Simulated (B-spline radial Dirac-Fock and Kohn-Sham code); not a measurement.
## Electron momentum distribution of Hs³⁵⁺: Compton profiles

System: hassium as Hs³⁵⁺, configuration [Xe] 4f14 5d5 (predicted ground configuration).

The run's input, task.json:

```json
{"items": [{
  "Z": 108,
  "q": 35,
  "cfg": [[1, 0, 2], [2, 0, 2], [2, 1, 6], [3, 0, 2], [3, 1, 6], [3, 2, 10], [4, 0, 2], [4, 1, 6], [4, 2, 10], [4, 3, 14], [5, 0, 2], [5, 1, 6], [5, 2, 5]],
  "A": 269,
  "rrms": 5.9666,
  "do": ["scatter"],
  "s": [0.0, 0.1, 0.12, 0.15, 0.18, 0.22, 0.27, 0.34, 0.41, 0.5, 0.62, 0.76, 0.93, 1.14, 1.39, 1.71, 2.09, 2.56, 3.13, 3.84, 4.7, 5.76, 7.06],
  "pz": [0, 0.1, 0.14, 0.19, 0.26, 0.36, 0.5, 0.69, 0.95, 1.3, 1.8, 2.5, 3.5, 4.8, 6.6, 9.1, 13.0, 17.0, 24.0, 33.0, 45.0],
  "hv_scatter": [1000, 2000, 5000, 8047.8, 17479.3, 30000, 200000, 500000]
}]}
```

Run with: `python xray_run.py task.json out`

Calculated with a B-spline atomic structure program, using the impulse approximation on Dirac-Fock densities. pz is in atomic units of momentum; subshell profiles are per electron, for a selection of subshells; open shells are spread over both j values by their weights.

```
  pz  J total   J 3p1/2   J 4f5/2   J 5s1/2   J 5d5/2
   0    3.455    0.0261    0.0347     0.153    0.0883
 0.5    3.442    0.0261    0.0347     0.148    0.0883
0.69    3.430    0.0261    0.0347     0.143    0.0883
0.95    3.407    0.0261    0.0347     0.135    0.0883
 1.3    3.363    0.0261    0.0347     0.121    0.0882
 1.8    3.274    0.0261    0.0347    0.0974    0.0876
 2.5    3.095    0.0261    0.0347    0.0655    0.0848
 3.5    2.756    0.0261    0.0347    0.0341    0.0730
 4.8    2.295    0.0259    0.0345    0.0216    0.0457
 6.6    1.832    0.0252    0.0335    0.0201    0.0152
 9.1    1.398    0.0234    0.0293   0.00929   0.00714
  13   0.8566    0.0185    0.0184   0.00311   0.00457
  17   0.5379    0.0124   0.00919   0.00250   0.00125
  24   0.2742   0.00445   0.00221  0.000488  0.000606
  33   0.1342   0.00120  0.000349  0.000297  0.000393
  45  0.06208  0.000890  3.72e-05  0.000141  0.000114
```

J(0) = 3.455. The 5p3/2 subshell gives the largest part, 13 %.

Mean momentum ⟨p⟩ by subshell (a.u.): 1s1/2 159, 2s1/2 56.1, 2p1/2 71.7, 2p3/2 50.1, 3s1/2 26.6, 3p1/2 31.6, 3p3/2 25.2, 3d3/2 30.2, 3d5/2 28.6, 4s1/2 14.4, 4p1/2 16.3, 4p3/2 13.8, 4d3/2 15.6, 4d5/2 15.0, 4f5/2 16.7, 4f7/2 16.4, 5s1/2 8.29, 5p1/2 9.04, 5p3/2 8.02, 5d3/2 8.70, 5d5/2 8.45.
